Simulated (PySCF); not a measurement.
Compound: [Cu(SMe)2]-, C₂H₆CuS₂ (charge -1 and singlet state).
Cartesian coordinates in Å at the PBE0-D3(BJ)/def2-SVP level; atoms count from 1:
```
atom  x, y, z in Å
Cu1    0.9751    0.4374    0.0457
S2     1.0043    0.1751    2.2189
C3     0.3985   -1.5389    2.3854
H4    -0.6340   -1.6585    2.0158
H5     0.4031   -1.8323    3.4504
H6     1.0285   -2.2634    1.8425
S7     0.9486    0.6970   -2.1272
C8    -0.7294    1.3637   -2.3953
H9    -1.5168    0.6850   -2.0263
H10   -0.9010    1.5101   -3.4766
H11   -0.8787    2.3394   -1.9023
```

The closed-shell ground state was solved at several levels (PySCF, density fitting, gas phase, non-relativistic). The geometry's basis has no diffuse functions, a weakness for an anion. Where the HOMO energy is positive, the finite basis confines the outermost electrons. No diffuse functions stand in pcSseg-1 (pcSseg-2 on Cu), which bears on an anion's orbital energies.

```csv
level,basis functions,total energy (Eh),HOMO (eV),LUMO (eV),gap (eV)
CAM-B3LYP/def2-SVPD,176,-2516.4120,-2.79,3.96,6.75
PBE/pcSseg-1 (pcSseg-2 on Cu),185,-2516.1742,0.13,3.93,3.80
PBE0/pcSseg-1 (pcSseg-2 on Cu),185,-2516.2350,-1.21,4.73,5.94
```

Estimate the row for B3LYP/pcSseg-1 (pcSseg-2 on Cu), a basis of 185 functions; the other rows only guide the guess.

Total energy -2516.9568 Eh, HOMO -0.93 eV, LUMO 4.47 eV, gap 5.40 eV.

Over all these levels, which gives the widest orbital gap and which the narrowest?

CAM-B3LYP/def2-SVPD (range-separated hybrid) has the widest, 6.75 eV, and PBE/pcSseg-1 (pcSseg-2 on Cu) (GGA) the narrowest, 3.80 eV. Functional and basis both differ between the two, so the spread mixes both effects.

In the pcSseg-1 (pcSseg-2 on Cu) basis, how does the gap go with the fixed share of exact exchange?

PBE (0 %) 3.80 eV; B3LYP (20 %) 5.40 eV; PBE0 (25 %) 5.94 eV. Each rise in the share widens the gap here.

Wall time of the runs with 11 atoms in the input: B3LYP/pcSseg-1 Cu:pcSseg-2 NMR shielding, 39 s; PBE/pcSseg-1 Cu:pcSseg-2 NMR shielding, 54 s; PBE0/pcSseg-1 Cu:pcSseg-2 NMR shielding, 61 s; TDDFT CAM-B3LYP/def2-SVPD, 83 s. They ran on one thread of Arm Neoverse N1. Each time covers all that its run computed. The hosts were shared with other jobs.
